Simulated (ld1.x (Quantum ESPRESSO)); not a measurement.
## Logarithmic derivatives: plutonium (Pu), PAW

| Item | Value |
| --- | --- |
| Element | Pu (Z = 94) |
| Generator | ld1.x (Quantum ESPRESSO) 7.5 |
| Type | PAW |
| Functional | PBE |
| Relativity | scalar-relativistic |
| Frozen core | [Xe] 4f14 5d10 |
| Valence charge | 16 |
| Reference configuration | 5f6 6s2 6p6 6d0 7s2 7p0 |
| Partial waves | 6s (bound): rcut 2.36, rcutus 3.00 bohr; 7s (bound): rcut 2.36, rcutus 3.00 bohr; 6p (bound): rcut 2.78, rcutus 3.64 bohr; 7p (bound, empty): rcut 2.78, rcutus 3.64 bohr; 6d (bound, empty): rcut 3.88, rcutus 4.22 bohr; 6d channel at 5 Ry: rcut 3.88, rcutus 4.22 bohr; 5f (bound): rcut 1.28, rcutus 1.68 bohr; 5f channel at 0.45 Ry: rcut 1.28, rcutus 1.68 bohr |
| Local potential | all-electron potential smoothed inside 1.50 bohr (lloc = -1) |
| Core correction | a·sin(br)/r model core inside 0.85 bohr |
| Augmentation charge | BESSEL, radius 1.22 bohr |

The phase is arctan(r·u′/u) with u = r·R(r), unwrapped; energies in Ry, scanned from -6 to 5 Ry. A pole is an energy at which the radial function vanishes at the test radius. The pseudo phase is shifted by a multiple of π to meet the all-electron one at the reference energy, and phase errors are pseudo minus all-electron; the curves can meet again beyond the range given. Levels narrower than the energy grid can be missing from the lists of poles.

```csv
channel,radius (bohr),reference energy (Ry),"poles, all-electron","poles, pseudo",unbroken range about the reference energy with phases within 0.05 rad,phase error 1 Ry above the reference energy (rad)
s,4.60,-0.28,"0.15, 2.91","0.16, 3.90",below 0.8,+0.033
p,4.60,-0.07,"-1.64, 0.88, 3.96","-1.64, 2.39",-0.1 to 0.0,+0.367
d,4.60,-0.10,"0.10, 2.14","-2.58, 0.21",-0.1 to 0.0,+1.210
f,4.60,-0.14,"-0.13, 1.56, 4.13","-0.13, 1.56, 4.13",the whole range,-0.000
```

Note: ghost state, extra bound levels that the all-electron valence spectrum of the same l lacks: d at -36.4 eV (s, p not tested). A true bound ghost makes a file unfit for plane-wave use. Its overlap operator is not positive definite in a basis up to 400 Ry (lowest eigenvalue s -0.10, p -0.92), so the file is unfit for use: the generalised eigenproblem breaks down once the basis is large enough, and its test numbers describe a broken file.

Phases in the f channel:

```csv
E (Ry),all-electron,pseudo
-6.00,1.484,1.484
-5.48,1.480,1.480
-4.96,1.476,1.476
-4.44,1.470,1.470
-3.92,1.464,1.464
-3.40,1.457,1.457
-2.88,1.448,1.448
-2.36,1.437,1.437
-1.84,1.421,1.421
-1.32,1.399,1.399
-0.80,1.362,1.362
-0.28,1.265,1.265
0.24,-2.009,-2.009
0.76,-3.724,-3.724
1.28,-4.610,-4.610
1.80,-4.777,-4.777
2.32,-4.991,-4.992
2.84,-7.194,-7.201
3.36,-7.727,-7.728
3.88,-7.824,-7.825
4.40,-7.883,-7.883
4.92,-7.947,-7.949
```

The phases are scanned on a grid, which can step over a narrow ghost, so a range of agreement may be shorter than given.

Timing: the run behind this needed 2.7 s on one thread (processor not recorded).
